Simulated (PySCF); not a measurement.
nitrogen atom (N), quartet.

Input for PySCF:
```python
from pyscf import gto, scf, dft, solvent

mol = gto.M(
    atom='''
N     0.00000000    0.00000000    0.00000000
''',
    basis='cc-pvdz',
    spin=3,
    verbose=4,
)

mf = dft.UKS(mol)
mf.xc = 'm062x'
mf = mf.PCM()
mf.with_solvent.method = 'IEF-PCM'
mf.with_solvent.eps = 46.826
mf.kernel()
```

What does this run give for the HOMO energy, number of basis functions, dipole moment, total energy, <S^2>?


```json
{
 "HOMO energy": "-11.35 eV",
 "number_of_basis_functions": "14",
 "dipole_moment": "0.00 D",
 "total_energy": "-54.574543 Ha",
 "<S^2>": "3.752"
}
```

These values belong to the state on which the SCF converged, which isn't shown to be the lowest.
